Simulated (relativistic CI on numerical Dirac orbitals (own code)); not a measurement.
## Forbidden transitions in U⁶⁺

Calculated at this level of theory: Dirac-Coulomb-Breit CI, separate exchange-only KLI orbitals for each configuration, model QED (radiative potential, 1s self-energy scaled to tabulated hydrogen-like ionisation energies), unscaled Slater integrals (own radial code, finite nucleus).

Configurations in the expansion (outside the closed core [Xe] 4f14 5d10): 6s2 6p6, 6s2 6p5 5f, 6s2 6p5 6d, 6s2 6p5 6f, 6s 6p6 6d, 6s2 6p5 7s, 6s2 6p5 6g, 6s2 6p5 7p, 6s 6p6 5f, 6s 6p6 6f, 6s2 6p5 7d, 6s2 6p5 8s, 6s 6p6 6g, 6s2 6p5 8p, 6s2 6p5 5g, 6s2 6p5 7f, 6s2 6p5 9s, 6p6 5f2, 6p5 5f3, 6p5 5f2 6d, 6p5 5f2 6f, 6p5 5f2 7s, 6p5 5f2 6g, 6p6 6d2, 6p5 5f 6d2, 6p5 6d3, 6p5 6d2 6f, 6p5 6d2 7s, 6p5 6d2 6g. Double excitations out of closed p, d and f shells are left out; levels of such configurations are missing from the list, as are those of other unlisted configurations, and high levels can miss mixing partners. These lack a partner that the ground configuration has and come out too high: 6s2 6p5 7p, 6s2 6p5 7d, 6s2 6p5 8s, 6s2 6p5 8p, 6s2 6p5 5g.

| λ vac (Å) | Lower | Upper | Type | A (s⁻¹) | gf | Branching (%) |
| --- | --- | --- | --- | --- | --- | --- |
| 491.81 | 6s2 6p6 1S_0 [1] | 6s2 6p5 5f 3F_2 [15] | E2 | 3.80e+04 | 6.89e-06 | 68.5 |
| 828.23 | 6s2 6p6 1S_0 [1] | 6s2 6p5 5f 1D_2 [9] | E2 | 4.60e+03 | 2.37e-06 | 98.6 |
| 891.13 | 6s2 6p5 5f 3D_1 [2] | 6s2 6p5 5f 3F_2 [15] | M1 | 4.43e+03 | 2.64e-06 | 8.0 |
| 949.95 | 6s2 6p5 5f 3D_2 [3] | 6s2 6p5 5f 3F_2 [15] | M1 | 3.97e+03 | 2.68e-06 | 7.2 |
| 977.47 | 6s2 6p5 5f 3G_4 [4] | 6s2 6p5 5f 3F_2 [15] | E2 | 2.30e+03 | 1.65e-06 | 4.1 |
| 987.55 | 6s2 6p5 5f 3D_2 [3] | 6s2 6p5 5f 3D_3 [12] | M1 | 1.35e+03 | 1.38e-06 | 9.7 |
| 998.67 | 6s2 6p5 5f 3D_1 [2] | 6s2 6p5 5f 3G_3 [10] | E2 | 6.30e+02 | 6.60e-07 | 4.5 |
| 1023.0 | 6s2 6p5 5f 3G_5 [5] | 6s2 6p5 5f 3G_4 [13] | E2 | 7.33e+02 | 1.04e-06 | 4.9 |
| 1023.0 | 6s2 6p5 5f 3G_5 [5] | 6s2 6p5 5f 3G_4 [13] | M1 | 8.18e+03 | 1.16e-05 | 54.2 |
| 1037.0 | 6s2 6p5 5f 3F_3 [6] | 6s2 6p5 5f 3F_2 [15] | M1 | 3.01e+03 | 2.43e-06 | 5.4 |
| 1055.0 | 6s2 6p5 5f 3G_5 [5] | 6s2 6p5 5f 3D_3 [12] | E2 | 1.33e+03 | 1.55e-06 | 9.6 |
| 1073.1 | 6s2 6p5 5f 3D_2 [3] | 6s2 6p5 5f 3G_3 [10] | M1 | 6.81e+02 | 8.23e-07 | 4.9 |
| 1082.0 | 6s2 6p5 5f 3F_3 [6] | 6s2 6p5 5f 3D_3 [12] | M1 | 1.26e+03 | 1.55e-06 | 9.0 |
| 1094.5 | 6s2 6p5 5f 1F_3 [7] | 6s2 6p5 5f 3G_4 [13] | M1 | 9.42e+02 | 1.52e-06 | 6.2 |
| 1108.4 | 6s2 6p5 5f 3G_4 [4] | 6s2 6p5 5f 3G_3 [10] | M1 | 7.73e+03 | 9.97e-06 | 55.6 |
| 1131.2 | 6s2 6p5 5f 1F_3 [7] | 6s2 6p5 5f 3D_3 [12] | M1 | 3.33e+03 | 4.48e-06 | 24.0 |
| 1184.1 | 6s2 6p5 5f 3F_4 [8] | 6s2 6p5 5f 3G_4 [13] | M1 | 3.40e+03 | 6.44e-06 | 22.5 |
| 1185.6 | 6s2 6p5 5f 3F_3 [6] | 6s2 6p5 5f 3G_3 [10] | M1 | 2.28e+03 | 3.36e-06 | 16.4 |
| 1227.1 | 6s2 6p5 5f 3F_4 [8] | 6s2 6p5 5f 3D_3 [12] | M1 | 2.94e+03 | 4.64e-06 | 21.1 |
| 1272.6 | 6s2 6p5 5f 1D_2 [9] | 6s2 6p5 5f 3D_3 [12] | M1 | 2.83e+03 | 4.81e-06 | 20.3 |

Terms are leading LS components. Brackets give the number of a level in order of energy, since labels repeat. The list gives strong lines, with weight on those to low levels, among the lowest 129 of 4567 levels, so that lines to higher ones, which can be the strongest, are missing. Levels whose partners in the same complex of configurations lie outside the list can be far off, and so can their lines. Rates are taken at the computed energies, electric ones in the length gauge.

At this charge configurations can still be misplaced by up to about 7 % of their energy. Levels and lines within the n = 5 or 6 shells can be off by up to 10 % or somewhat more, and those that change n by about 2 %, since core polarisation is missing. Levels that differ in their count of f electrons can be misplaced by several ten thousand cm⁻¹, since the correlation energy of f electrons is missing or only estimated; rates across such gaps can be off by orders of magnitude.

LS names give the leading component of a level, which can be under half, so a name can repeat, a term be missing and a line seem to break the LS rules.

Time and hardware: the run behind this needed 9.5 s on one thread of Arm Neoverse N1. The host was shared with other jobs, which can slow a run.
